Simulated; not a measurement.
`CC#[C][GeH2][Cl]` + `[SH][GeH3]` → `[Cl][GeH2][S][GeH3]` + `C#CC`  (ligand exchange at a Ge–C bond)

Isolated molecules relaxed with PBE0-D4/def2-TZVP; ΔE leaves out vibrations. CBS: MP2 limit from def2 TZ/QZ plus the TZ coupled-cluster correction, frozen cores. This one scheme is used for every species. DFT in def2-TZVPP. For Ge outer-core shells are correlated without core-valence functions, which leaves a few kJ/mol of doubt a bond. Scalar relativity is left out up to krypton. Each species was taken in one conformer, which may not be the lowest.

```csv
level,ΔE (kJ/mol),difference from CCSD(T)/CBS
revPBE-D4,-40.7,-1.9
BLYP-D4,-40.4,-1.6
B97M-V,-36.1,2.7
revPBE,-32.5,6.3
r2SCAN,-37.1,1.7
r2SCANh,-37.1,1.7
BHLYP,-31.1,7.7
CAM-B3LYP,-30.1,8.7
LC-ωPBE,-32.5,6.3
SCS-MP2/def2-TZVPP,-30.3,8.5
CCSD(T)/CBS,-38.8,0
```

Largest T1 diagnostic among the species: 0.011.

At CCSD(T), def2-SVP lies +7.2 kJ/mol from the extrapolated value and def2-TZVPP +7.4 kJ/mol. Leaving LDA and LC-ωPBE aside and taking each functional with its dispersion term where it has one, the values, not all of them listed here, spread over 8.4 kJ/mol, from PBE-D4 to B2PLYP. LDA lies −3.3 kJ/mol from PBE without D4. In def2-TZVPP, CCSD(T) changes the Hartree–Fock value by −4.4 kJ/mol (the triples alone add −1.5 kJ/mol) and MP2 changes it by −7.2 kJ/mol.

CCSD(T)/CBS has its own doubt, a few kJ/mol and more with outer-core shells, so smaller differences from it don't rank the levels.

Wall times of runs on species here (6 to 10 atoms): BLYP-D4/def2-TZVPP single point (4 runs), 0.6 to 2.3 s each; PBE-D4/def2-TZVPP single point (4 runs), 0.7 to 2.8 s each; B97M-V/def2-TZVPP single point (4 runs), 2.2 to 12 s each; PBE0-D4/def2-TZVP vibrational analysis (4 runs), 21 s to 3.3 min each. They ran on 2 to 4 threads of AMD EPYC 9R45 or Arm Neoverse V1 (where recorded). Some hosts were shared, so the times are rough. The program was a development build.
